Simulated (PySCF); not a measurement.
# TDDFT excited states: C7H12

1,6-heptadiene, C₇H₁₂.
InChI=1S/C7H12/c1-3-5-7-6-4-2/h3-4H,1-2,5-7H2

The calculation used PySCF, TDDFT PBE0/def2-SVPD, vertical, gas phase, core orbitals frozen in the response. The structure is a single GFN2-xTB conformer in the gas phase; no vibrational or solvent corrections. Torsions of this conformer, `[CH2:1]=[CH:2][CH2:3][CH2:4][CH2:5][CH:6]=[CH2:7]`: C1–C2–C3–C4 -119°, C2–C3–C4–C5 -179°, C3–C4–C5–C6 -179°, C4–C5–C6–C7 -119°.

```json
{"state": "S1", "λ (nm)": "178.1", "E (eV)": "6.96", "f": "0.403", "symmetry": "B", "main configurations (H = HOMO, L = LUMO)": "H→L (93%)"}
{"state": "S2", "λ (nm)": "173.3", "E (eV)": "7.15", "f": "0.0002", "symmetry": "–", "main configurations (H = HOMO, L = LUMO)": "H-1→L (50%), H→L+1 (48%)"}
{"state": "S3", "λ (nm)": "173.2", "E (eV)": "7.16", "f": "0.032", "symmetry": "B", "main configurations (H = HOMO, L = LUMO)": "H→L+2 (88%), H-1→L+3 (10%)"}
{"state": "S4", "λ (nm)": "169.4", "E (eV)": "7.32", "f": "0.023", "symmetry": "A", "main configurations (H = HOMO, L = LUMO)": "H-1→L+2 (54%), H→L+3 (38%)"}
{"state": "S5", "λ (nm)": "163.7", "E (eV)": "7.57", "f": "0.013", "symmetry": "A", "main configurations (H = HOMO, L = LUMO)": "H-1→L (43%), H→L+1 (42%)"}
{"state": "S6", "λ (nm)": "162.0", "E (eV)": "7.66", "f": "0.111", "symmetry": "B", "main configurations (H = HOMO, L = LUMO)": "H→L+4 (66%), H-1→L+5 (15%), H-1→L+1 (11%)"}
```

Triplets (Tamm–Dancoff): T1 4.45 eV, H→L (58%), H-1→L+1 (37%); T2 4.48 eV, H-1→L (49%), H→L+1 (46%).

The lowest singlet lies at 6.96 eV (178 nm, vacuum ultraviolet) and is strong; its leading configuration is HOMO→LUMO (93%). The lowest level is also the most intense of those listed (f = 0.403). S2/S3 lie within about 0.01 eV of each other. Löwdin shares by element: HOMO carbon 73% or more (atoms not listed hold the other 27%); LUMO carbon 69% or more (atoms not listed hold the other 31%). The listed states span 0.69 eV, and the widest gap between neighbours is 0.25 eV (S4 to S5). The oscillator strengths of these states sum to 0.581; summed over the whole spectrum of an exact calculation they would give the number of electrons, 54 (Thomas–Reiche–Kuhn). Orbital energies (eV): HOMO-3 -9.47, HOMO-2 -9.24, HOMO-1 -7.60, HOMO -7.30, LUMO 0.23, LUMO+1 0.58, LUMO+2 0.94. Symmetry labels in C2 follow from the direction of the transition dipole and are given only for states with f of 0.002 or more. The window holds the lowest 6 singlets.

Time and hardware: the TDDFT PBE0/def2-SVPD run behind this (19 atoms in its input) took 39 s of wall time on one thread of Arm Neoverse V1, with a peak memory of 0.89 GiB. The host was shared with other jobs, which can slow a run.
